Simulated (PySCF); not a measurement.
AlOCl, SMILES [O]=[Al][Cl]. Heavy atoms are numbered as in [Al:1](=[O:2])[Cl:3].

Geometry optimised at B3LYP-D3(BJ)/def2-TZVP.

Method: PySCF with M06-2X/def2-TZVPD.

Mulliken values depend strongly on the basis, most of all with diffuse functions as here. ESP charges are fitted to the potential on shells at 1.4 to 2.0 van der Waals radii. Atomic charges (e), one atom of each kind:

```tsv
atom	ESP fit	IAO	Mulliken	meta-Löwdin
Al1	0.94	1.17	0.58	1.09
O2	-0.77	-0.86	-0.40	-0.81
Cl3	-0.17	-0.31	-0.18	-0.28
```
